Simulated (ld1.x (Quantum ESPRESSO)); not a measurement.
Pseudopotential generation for boron (B): PAW, BP86, scalar-relativistic.

ld1.x (Quantum ESPRESSO) 7.5 was run on this input:

```
&input
   title='B', zed=5., rel=1, dft='BP', iswitch=3,
   config='[He] 2s2 2p1',
   nld=2, rlderiv=4.90, eminld=-3.0, emaxld=5.0, deld=0.02
 /
 &inputp
   pseudotype=3, lpaw=.true., tm=.true., lloc=-2, rcloc=4.00,
   nlcc=.true., new_core_ps=.true.,
   which_augfun='BESSEL', rmatch_augfun=0.75,
   file_pseudopw='B.UPF', file_wfcaegen='ae.wfc', file_wfcncgen='nc.wfc', file_beta='beta', file_chi='chi', file_wfcusgen='us.wfc'
 /
4
2S  1  0   2.00   0.00  0.95  1.20  0.0
2S  1  0   0.00   1.50  0.95  1.20  0.0
2P  2  1   1.00   0.00  3.95  4.50  0.0
2P  2  1   0.00   1.95  3.95  4.50  0.0
 &test
   configts(1)='2s2 2p1'
 /
```

Command:

```bash
ld1.x < B.in > B.out
```

Output (shortened: banner, matrices, multipoles, cross overlaps and the repeated all-electron block are left out):

```
Program LD1 v.7.5
     --------------------------- All-electron run ----------------------------

     B
     scalar relativistic calculation

     atomic number is  5.00
     dft =BP   lsd =0 sic =0 latt =0  beta=0.20 tr2=1.0E-14
     Exchange-correlation= BP
                           (   1   1   1   1   0   0   0)
     mesh =1059 r(mesh) = 101.04461 a.u. xmin = -7.00 dx = 0.01250
     1 Ry =  13.60569312 eV, c = 137.03599908

     n l     nl                  e(Ry)          e(Ha)          e(eV)
     1 0     1S 1( 2.00)       -13.2966        -6.6483      -180.9089
     2 0     2S 1( 2.00)        -0.7017        -0.3508        -9.5467
     2 1     2P 1( 1.00)        -0.2714        -0.1357        -3.6927

     final scf error:  3.0E-16 reached in  24 iterations

     Etot =     -49.286054 Ry,     -24.643027 Ha,    -670.570922 eV

     Ekin =      49.108743 Ry,      24.554371 Ha,     668.158485 eV
     Encl =    -113.847098 Ry,     -56.923549 Ha,   -1548.968681 eV
     Eh   =      23.135261 Ry,      11.567630 Ha,     314.771255 eV
     Exc  =      -7.682959 Ry,      -3.841479 Ha,    -104.531982 eV

     normalization and overlap integrals

     s(1S/1S) =  1.000000  <r> =   0.3290  <r2> =    0.1471  r(max) =   0.2103
     s(2S/2S) =  1.000000  <r> =   1.9532  <r2> =    4.6023  r(max) =   1.5152
     s(2P/2P) =  1.000000  <r> =   2.2923  <r2> =    6.7977  r(max) =   1.5731

     ------------------------ End of All-electron run ------------------------

     --------------------- Generating PAW atomic setup --------------------

      Generating local potential from pseudized AE potential:
      Matching radius rcloc =   4.0000
      Enforcing V''(0)=0 (lloc=-2)

      Local pseudo, rcloc= 4.017 Estimated cut-off energy=     1.82 Ry

      Computing core charge for nlcc:

       r > 0.69 : true rho core
      Core charge pseudized with two Bessel functions
      Integrated core pseudo-charge :   1.00
      Wfc-us  2S rcutus= 1.210  Estimated cut-off energy=    28.79 Ry
      Wfc-us  2S rcutus= 1.210  Estimated cut-off energy=    32.17 Ry
      Wfc-us  2P rcutus= 4.552  Estimated cut-off energy=     4.02 Ry
      Wfc-us  2P rcutus= 4.552  Estimated cut-off energy=     7.62 Ry

     Required augmentation: BESSEL   radius:    0.750000
     Suggested rho cutoff for augmentation:  96.24 Ry

     Estimated PAW energy =  -11.052448 Ryd

     ------------------- End of pseudopotential generation -------------------

     Computing logarithmic derivative in   4.87603
     Computing logarithmic derivative in   4.87603
     Computing the partial wave expansion
     R is outside the sphere for l=    0 j= 0.00
     R is outside the sphere for l=    0 j= 0.00
     R is outside the sphere for l=    1 j= 0.00
     R is outside the sphere for l=    1 j= 0.00

     ---------------------- Testing the pseudopotential ----------------------

     B
     scalar relativistic calculation

     atomic number is  5.00   valence charge is  3.00
     dft = SLA  PZ   B88  P86   lsd =0 sic =0 latt =0  beta=0.20 tr2=1.0E-14
     mesh =1059 r(mesh) = 101.04461 xmin = -7.00 dx = 0.01250

     n l     nl             e AE (Ry)        e PS (Ry)    De AE-PS (Ry)
     1 0     2S   1( 2.00)       -0.70167       -0.70167       -0.00000
     2 1     2P   1( 1.00)       -0.27141       -0.27141       -0.00000

     eps = 1.5E-17  iter =  4

     Etot =     -49.286054 Ry,     -24.643027 Ha,    -670.570922 eV
     Etotps =   -11.052448 Ry,      -5.526224 Ha,    -150.376214 eV

     Ekin =       5.636411 Ry,       2.818206 Ha,      76.687280 eV
     Encl =     -13.004541 Ry,      -6.502271 Ha,    -176.935795 eV
     Ehrt =       3.998641 Ry,       1.999321 Ha,      54.404285 eV
     Ecxc =      -7.682959 Ry,      -3.841480 Ha,    -104.531984 eV
     (Ecc =      -1.719573 Ry,      -0.859786 Ha,     -23.395977 eV)

     ---------------------- End of pseudopotential test ----------------------
```

Generation and configuration tests took about 0.75 s on one core of a shared server CPU.

Transferability test of the new file with ld1.x, input:

```
&input
   title='B', zed=5., rel=1, dft='BP', iswitch=2,
   config='[He] 2s2 2p1'
 /
 &test
   file_pseudo='B.UPF', nconf=8,
   configts(1)='2s2 2p1',
   configts(2)='2s2 2p0',
   configts(3)='2s1 2p0',
   configts(4)='2s2 2p0.5',
   configts(5)='2s2 2p1.3',
   configts(6)='2s1 2p2',
   configts(7)='2s1 2p1',
   configts(8)='2s0 2p3'
 /
```

```bash
ld1.x < B.test.in > B.test.out
```

Pseudopotential blocks of its output, shortened (energy terms left out):

```
     ---------------------- Testing the pseudopotential ----------------------

     n l     nl             e AE (Ry)        e PS (Ry)    De AE-PS (Ry)
     1 0     2S   1( 2.00)       -0.70167       -0.70167       -0.00000
     2 1     2P   1( 1.00)       -0.27141       -0.27141       -0.00000

     eps = 1.5E-18  iter =  4

     Etot =     -49.286054 Ry,     -24.643027 Ha,    -670.570922 eV
     Etotps =   -11.052448 Ry,      -5.526224 Ha,    -150.376214 eV

     ---------------------- End of pseudopotential test ----------------------
```

The test run then stopped with an error in new_paw_hamiltonian: “negative rho”.
